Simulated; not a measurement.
Ionisation ladder of hafnium, from Hf LXVII to Hf LXXII. Each ion is in the ground configuration listed by NIST, and IE = E(next ion) - E(this ion), with E = 0 for the bare nucleus. Method: scalar-relativistic Kohn-Sham, r2SCAN, spin-polarised, spherical densities, finite nucleus; open shells are filled with parallel spins first (spin-orbit coupling, left out, can overturn this in heavy ions); meta-GGA in the generalised Kohn-Sham scheme; Fermi nuclear charge, rms radius 5.347 fm; computed with a radial shooting solver on a logarithmic mesh with Libxc functionals.

| species | configuration | E (hartree) | IE, Delta-SCF (eV) | -e(HOMO) (eV) | HOMO | <r> HOMO (bohr) | IE, NIST (eV) | kind | error (eV) |
|---|---|---|---|---|---|---|---|---|---|
| Hf LXVII | [He] 2s2 2p2 | -8120.8457 | 16446.3 | 16292.5 | 2p up | 0.0685 | 17280 | theory | -833.7 |
| Hf LXVIII | [He] 2s2 2p1 | -7516.4567 | 16755.4 | 16607.2 | 2p up | 0.0682 | 17680 | theory | -924.6 |
| Hf LXIX | [He] 2s2 | -6900.7085 | 18210.7 | 18107.3 | 2s | 0.0770 | 18180 | theory | +30.7 |
| Hf LXX | [He] 2s1 | -6231.4791 | 18533.2 | 18427.8 | 2s up | 0.0766 | 18502.3 | theory | +30.9 |
| Hf LXXI | [He] | -5550.3975 | 74832 | 74382 | 1s | 0.0189 | 74565.9 | theory | +265.8 |
| Hf LXXII | 1s1 | -2800.3846 | 76202 | 75749 | 1s up | 0.0188 | 76077.7 | theory | +124.6 |

Reference values: NIST Atomic Spectra Database (exp. = measured, semi-emp. = semi-empirical, theory = theoretical value adopted there). The ionisation energy per charge of the ion left behind rises most, in proportion, at Hf LXXI ([He]), from 264.76 to 1054.0 eV. Open shells are spherical and high-spin; term and fine-structure splittings are not resolved. Spin-orbit splitting is averaged out at the scalar-relativistic level.

Run times: 6 timed runs behind this needed 0.02 to 0.07 s of wall time each (median 0.04 s), on one thread (processor not recorded).
